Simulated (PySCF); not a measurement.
## How methods differ on the ionisation energy of Cf⁵⁷⁺

Cf⁵⁷⁺ [Kr] 4d5 (6S) → Cf⁵⁸⁺ [Kr] 4d4 (5D), as a difference of total energies. All numbers are calculated (PySCF 2.14, the spin-free X2C one-electron Hamiltonian (Gaussian nucleus), in an even-tempered Gaussian basis (18 s from 8.3 bohr⁻², ratio 2.5; 14 p from 11 bohr⁻², ratio 2.5; 8 d from 11 bohr⁻², ratio 2.5; 4 f from 48 bohr⁻², ratio 2.7; 3 g from 72 bohr⁻², ratio 2.7)). Correlated levels: outer shells: [Ar] 3d10 frozen; virtual orbitals above 40 to 60 times the deepest correlated orbital energy dropped. The calculations carry no spin-orbit coupling.

```json
{"method": "UHF", "ionisation energy (eV)": "3629.5"}
{"method": "LDA", "ionisation energy (eV)": "3628.6"}
{"method": "PBE", "ionisation energy (eV)": "3628.7"}
{"method": "PBE0", "ionisation energy (eV)": "3629.4"}
{"method": "r2SCAN", "ionisation energy (eV)": "3630.3"}
{"method": "MP2 (outer shells)", "ionisation energy (eV)": "3629.4"}
{"method": "SCS-MP2 (outer shells)", "ionisation energy (eV)": "3629.1"}
```

Spin-orbit coupling is strong in these open shells (close to jj coupling). The scalar numbers leave it out and a first-order estimate fails, so it can dominate the gap to the real levels.

Breit and QED terms and the two-electron picture change are absent.

For comparison: 3581 ± 6 eV (theoretical estimate listed by NIST; NIST Atomic Spectra Database, ionization energies).
